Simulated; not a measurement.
# 1,2-elimination

Start structure (CH$_{4}$BFOS, closed shell), relaxed at PBE0-D4/def2-TZVP:

```csv
atom,x (Å),y (Å),z (Å)
B1,-0.9259,0.4770,-0.0140
O2,0.3116,0.0835,-0.3582
C3,1.0687,-0.8247,0.4252
S4,-1.8658,1.6397,-1.0392
H5,-0.8997,1.7692,-1.9613
F6,-1.5180,0.0313,1.0955
H7,1.9970,-0.3353,0.7238
H8,1.3077,-1.6958,-0.1868
H9,0.5246,-1.1446,1.3150
```

The step: CH₄BFOS ([CH3][O][B]([F])[SH]) → CH₄O ([CH3][OH]) + BSF (still joined by a long B–O bond); bonds formed: O2–H5; bonds broken: S4–H5; bonds weakened to dative contacts: B1–O2. Basis: def2-TZVPP and def2-QZVPP; cores frozen in the correlated methods. Extrapolation: Hartree–Fock as exp(−7.88 √X), correlation as X^−2.97. Energies below are by CCSD(T) at an estimated basis limit (MP2 extrapolated from triple and quadruple zeta, plus CCSD(T) − MP2 in triple zeta).

Problem. What are the electronic barrier and the energy of the step, from the start structure to the end structure? (Judge from chemistry; the value comes from the calculation.)

Solution. The calculation gives: Barrier 45.17 kcal/mol; step energy 37.60 kcal/mol (uphill); reverse barrier, their difference, 7.58 kcal/mol. Barrier and step energy count from the start structure, the reverse barrier from the end structure.

The saddle point: One imaginary mode of 1198i cm⁻¹.
| pair | start (Å) | saddle (Å) | end (Å) |
| --- | --- | --- | --- |
| O2–H5 | 2.62 | 1.16 | 0.98 |
| B1–O2 | 1.34 | 1.49 | 1.58 |
| S4–H5 | 1.34 | 1.78 | 2.50 |

Zero-point energy (harmonic, PBE0-D4): ZPE is 37.51 kcal/mol at the start and 35.92 kcal/mol at the saddle, so the barrier goes from 45.17 to 43.59 kcal/mol.

The T1 diagnostic stays at or below 0.015.

Labels in which every atom is bracketed show which atoms are joined, not bond orders.

For scale, one of the runs: CCSD(T)/def2-TZVPP, 222 basis functions, launched by `dft run in.yaml --threads 4 --pin off --events-out ev --progress --plain --max-ram 9574MiB`. Hardware: 4 CPU threads of an Arm Neoverse V1, shared host. Wall time 100 s; peak host memory 3.6 GiB.
